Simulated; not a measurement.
Ru V, configuration [Kr] 4d4. Method: scalar-relativistic Kohn-Sham, PBEsol, spin-unpolarised, spherical densities, finite nucleus; Fermi nuclear charge, rms radius 4.4809 fm; computed with a radial shooting solver on a logarithmic mesh with Libxc functionals.

Local quantities along the radius. ELF = 1/(1 + alpha^2) is the electron localisation function; alpha = (tau - tau_W)/tau_unif compares the Pauli kinetic energy density with that of the uniform gas. tau is taken from the large components.

```
   r/bohr * ELF (the largest magnitude, 0.999, reaches the edge; | marks zero)
 0.002015 |                                                      *
 0.002309 |                                                      *
 0.002666 |                                                      *
 0.003079 |                                                      *
 0.003528 |                                                      *
 0.004074 |                                                      *
 0.004705 |                                                      *
 0.005434 |                                                      *
 0.006225 |                                                      *
  0.00719 |                                                      *
 0.008303 |                                                      *
 0.009513 |                                                      *
  0.01099 |                                                      *
  0.01269 |                                                      *
  0.01454 |                                                     *
  0.01679 |                                                     *
  0.01939 |                                                    *
  0.02221 |                                                   *
  0.02565 |                                                *
  0.02963 |                                          *
  0.03394 |                                 *
   0.0392 |                        *
  0.04527 |                  *
  0.05186 |                *
   0.0599 |                   *
  0.06917 |                          *
  0.07925 |                                 *
  0.09153 |                                       *
   0.1057 |                                         *
   0.1221 |                                        *
   0.1399 |                                  *
   0.1615 |                        *
   0.1865 |                *
   0.2137 |                *
   0.2468 |                       *
    0.285 |                                  *
   0.3266 |                                        *
   0.3771 |                                          *
   0.4356 |                                       *
    0.499 |                              *
   0.5763 |               *
   0.6656 |         *
   0.7625 |               *
   0.8806 |                               *
    1.017 |                                        *
    1.165 |                                         *
    1.346 |                                     *
    1.554 |                            *
     1.78 |                 *
    2.056 |        *
    2.375 |  *
    2.743 |*
    3.142 *
    3.629 *
    4.191 *
    4.801 *
```

On this mesh the ELF has minima near r = 0.052, 0.21, 0.67 bohr, which separate the shells, and maxima near 0.11 (0.77), 0.38 (0.78), 1.2 (0.77).

Self-consistent cycle (total energy in hartree, residual of the potential): 1: -4513.720707, 1e+01; 2: -4521.576048, 6e+00; 3: -4524.640690, 4e-01; 4: -4524.655379, 3e-01; 5: -4524.662448, 7e-03; 6: -4524.662447, 2e-03; 7: -4524.662466, 4e-04; 8: -4524.662466, 5e-05; 9: -4524.662466, 2e-05; 10: -4524.662466, 7e-06; 11: -4524.662466, 2e-07; 12: -4524.662466, 1e-07; 13: -4524.662466, 5e-09.

Timing: the run behind this took 0.11 s of wall time on one thread of Intel Xeon Platinum 8488C. The host was shared with other jobs.
